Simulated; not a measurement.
An input meant for `CC(=O)SC12CC3CC(CC(C3)C1)C2` (charge 0, singlet; atoms displaced at random, 0.15 Å in each coordinate).

```yaml
crystal:
  periodic: [false, false, false]
  atoms:
    - {symbol: C, position_ang: [4.591098, -0.400997, -0.022967]}
    - {symbol: C, position_ang: [3.449779, 0.084457, -0.411908]}
    - {symbol: O, position_ang: [3.063971, 0.679171, -1.282103]}
    - {symbol: S, position_ang: [1.869478, -0.863341, 1.055312]}
    - {symbol: C, position_ang: [0.523205, -0.347213, 0.211280]}
    - {symbol: C, position_ang: [-0.143437, -1.091915, -0.833664]}
    - {symbol: C, position_ang: [-1.596726, -0.677401, -1.678392]}
    - {symbol: C, position_ang: [-1.233914, 1.049362, -1.238347]}
    - {symbol: C, position_ang: [-1.233611, 1.925789, 0.225755]}
    - {symbol: C, position_ang: [-2.046265, 1.008565, 1.213831]}
    - {symbol: C, position_ang: [-2.334189, -0.387315, 0.970464]}
    - {symbol: C, position_ang: [-2.099483, -0.949184, -0.516362]}
    - {symbol: C, position_ang: [-0.555549, -0.905955, 1.431109]}
    - {symbol: C, position_ang: [0.261573, 1.154757, 0.584527]}
    - {symbol: H, position_ang: [5.028063, -1.614194, -0.276919]}
    - {symbol: H, position_ang: [5.198648, 0.118237, -0.799341]}
    - {symbol: H, position_ang: [5.214098, -0.051417, 1.108694]}
    - {symbol: H, position_ang: [0.172691, -1.872969, -0.657812]}
    - {symbol: H, position_ang: [1.045573, -0.527189, -1.633047]}
    - {symbol: H, position_ang: [-1.312663, -0.866401, -2.253426]}
    - {symbol: H, position_ang: [-0.528077, 1.788967, -2.013824]}
    - {symbol: H, position_ang: [-2.489485, 1.409309, -1.541848]}
    - {symbol: H, position_ang: [-1.246161, 2.606521, -0.001246]}
    - {symbol: H, position_ang: [-3.296576, 1.569189, 0.714739]}
    - {symbol: H, position_ang: [-2.131436, 1.388274, 1.987633]}
    - {symbol: H, position_ang: [-2.553304, -0.871003, 1.835516]}
    - {symbol: H, position_ang: [-2.042169, -2.078633, -0.373603]}
    - {symbol: H, position_ang: [-3.334320, -0.830308, -0.457555]}
    - {symbol: H, position_ang: [-0.237224, -0.408646, 2.576564]}
    - {symbol: H, position_ang: [-0.463090, -2.350207, 1.531874]}
    - {symbol: H, position_ang: [0.602287, 1.590522, 1.439568]}
    - {symbol: H, position_ang: [0.965477, 1.705026, -0.256522]}
basis:
  gaussian: {orbitals: def2-SVPD}
hamiltonian: {xc: {name: HF}}
correlation: {method: mp2, frozen_orbitals: {C: 9}}
scf: {omitted_lower_state_checks: [starts]}
output: {forces: true}
```

```sh
$ dft run in.yaml --threads 4 --pin off --events-out ev --progress --plain --max-ram 6963MiB
```

It prints (some lines left out):

```
Functional definition: HF
Error: "frozen_orbitals" has no count for O
```

Task: Something in this input is off. What?

Result: Frozen orbitals are typed for one element alone, and the program wants a count for each (the count typed has to fit that element's core, too). The program refused the input.

The calculation behind this (32 atoms in its input) lasted 0.05 s of wall time on 4 threads of Arm Neoverse V2. The host was shared, so the time is rough. The program was a development build.
